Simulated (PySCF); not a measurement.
C$_{3}$H$_{10}$Si (SMILES C[SiH](C)C), singlet, geometry from GFN2-xTB; PBE0/6-31G, IEF-PCM(water) in PySCF.

This input is right and runs as meant.

Here is a job for PySCF.
```python
from pyscf import gto, scf, dft, solvent

mol = gto.Mole()
mol.atom = '''
    Si    0.04073386    0.17469617    0.35760769
    C    -0.93632647    1.32546107   -0.80177407
    C     1.76177314   -0.16137959   -0.38276361
    C    -0.89668414   -1.46959913    0.55913497
    H     0.19093871    0.81888293    1.67627503
    H    -1.06720294    0.88307136   -1.78560862
    H    -1.92471659    1.53808017   -0.40553043
    H    -0.42708050    2.27506278   -0.93614693
    H     2.34594781   -0.81535313    0.25769678
    H     1.69096143   -0.63686916   -1.35727020
    H     2.32361540    0.75923791   -0.50896835
    H    -1.02667810   -1.97421212   -0.39440320
    H    -1.88430148   -1.31146644    0.98190793
    H    -0.36433298   -2.14907487    1.21795656
'''
mol.basis = '6-31g'
mol.verbose = 4
mol.build()

mf = dft.RKS(mol)
mf.xc = 'pbe0'
mf = mf.PCM()
mf.with_solvent.method = 'IEF-PCM'
mf.with_solvent.eps = 78.3553
mf.kernel()
```

It converges to -409.50747 Eh.

Edit:
```diff
 mf.with_solvent.method = 'IEF-PCM'
-mf.with_solvent.eps = 78.3553
+mf.with_solvent.eps = 'water'
 mf.kernel()
```

### Question
What happens when this is run?

### Answer
Eps was given the solvent's name. The program stops before any SCF cycle: `TypeError: unsupported operand type(s) for -: 'str' and 'float'`.

Edit:
```diff
 mf = mf.PCM()
-mf.with_solvent.method = 'IEF-PCM'
+mf.with_solvent.method = 'IEFPCM-SMD'
 mf.with_solvent.eps = 78.3553
```

### Question
Predict the outcome of the edited job.

### Answer
The model's name is misspelt. The program stops before any SCF cycle: `RuntimeError: Unknown implicit solvent model: IEFPCM-SMD`.
